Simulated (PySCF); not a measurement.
# Worked example: oscillator strength and radiative lifetime

Al(H)2(Me)(PH3) (CH₈AlP), SMILES P.[CH3][AlH2] (of its parts, which are bonded in the computed structure), neutral, multiplicity 1.

Geometry optimised at B3LYP-D3(BJ)/def2-SVP.

TDDFT-CAM-B3LYP/def2-SVPD in PySCF puts the first singlet state with f over 0.02 at 6.63 eV (vertical), with the transition dipole (-0.172, -0.642, 0.000) in atomic units.

Find the oscillator strength, the wavelength and the radiative lifetime that this transition would have in vacuum if emission retraced absorption.


|μ|² = 0.4417 au, so |μ| = 1.69 D. ΔE = 6.63/27.211 = 0.2436 hartree. f = (2/3) ΔE |μ|² = 0.072 (the program prints 0.072).
λ = 1239.84/6.63 = 187 nm; ν = 53475 cm⁻¹.
Einstein's coefficient A = 0.6670 ν² f s⁻¹ (ν in cm⁻¹) = 1.4e8 s⁻¹, so τ = 1/A = 7.3 ns. This state is S2; the lower singlet has f = 0.001. The figure is the radiative limit of this one transition; relaxation, internal conversion, crossing to triplets and a medium change what is measured.
